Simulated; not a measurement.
Reactions of CH$_{7}$BFNSn, SMILES `FBN[CH2][SnH3]`.

Calculated with an electronic-structure code (gas phase, PBE0-D4/def2-TZVP geometries, no zero-point term in ΔE). CBS: MP2 limit from def2 TZ/QZ plus the TZ coupled-cluster correction, frozen cores. This one scheme is used for every species. DFT in def2-TZVPP. Elements past krypton have def2 core potentials. For Se, Sn outer-core shells are correlated without core-valence functions, which leaves a few kJ/mol of doubt a bond. Scalar relativity is left out up to krypton. One conformer a species, not always the lowest. Close contacts that the SMILES don't draw, and that count in the energies: Sn···O 2.65 Å in `CC(=O)[O][SnH3]`.

| reaction | CCSD(T)/CBS(def2) (kJ/mol) |
| --- | --- |
| `FBN[CH2][SnH3]` + HCl → `Cl[CH2][SnH3]` + `NBF` | -10 |
| `FBN[CH2][SnH3]` + `CSS` → `CS[S][SnH3]` + `CNBF` | ? |
| `FBN[CH2][SnH3]` + `O[SiH2]C=S` → `S=C[SiH2][SnH3]` + `OCNBF` | 111 |
| `FBN[CH2][SnH3]` + `OC(F)[SiH3]` → `F[CH]([SiH3])[SnH3]` + `OCNBF` | ? |
| `FBN[CH2][SnH3]` + `C[SeH]` → `C[Se]BF` + `N[CH2][SnH3]` | 66 |
| `FBN[CH2][SnH3]` + `[SiH3][SiH3]` → `[SiH3][SiH2][SnH3]` + `CNBF` | ? |
| `FBN[CH2][SnH3]` + CH₃OH → `[CH3][SnH3]` + `OCNBF` | -42 |
| `FBN[CH2][SnH3]` + `CC(=O)O` → `CC(=O)[O][SnH3]` + `CNBF` | -77 |
| `FBN[CH2][SnH3]` + `C=C(N)[SiH3]` → `C=C([SiH3])NBF` + `N[CH2][SnH3]` | 7 |
| `FBN[CH2][SnH3]` + `F[SiH](F)F` → `F[Si](F)(F)[SnH3]` + `CNBF` | -37 |

(1) Fill in the missing values. (Best estimate.)

Largest T1 diagnostic: 0.016, for `CC(=O)[O][SnH3]`.

Answers

(1) The calculation gave: `FBN[CH2][SnH3]` + `CSS` → `CS[S][SnH3]` + `CNBF`: -92.2 kJ/mol; `FBN[CH2][SnH3]` + `OC(F)[SiH3]` → `F[CH]([SiH3])[SnH3]` + `OCNBF`: +12.8 kJ/mol; `FBN[CH2][SnH3]` + `[SiH3][SiH3]` → `[SiH3][SiH2][SnH3]` + `CNBF`: -63.7 kJ/mol.

Wall-clock times of runs on species here (2 to 13 atoms): PBE0-D4/def2-TZVPP single point (25 runs), 0.2 to 6.5 s each; PBE0-D4/def2-TZVP vibrational analysis (22 runs), 1.5 s to 6.5 min each. They ran on 2 to 4 threads of various AMD EPYC, Arm Neoverse and Intel Xeon processors (where recorded). Some hosts were shared with other jobs. The program was a development build.
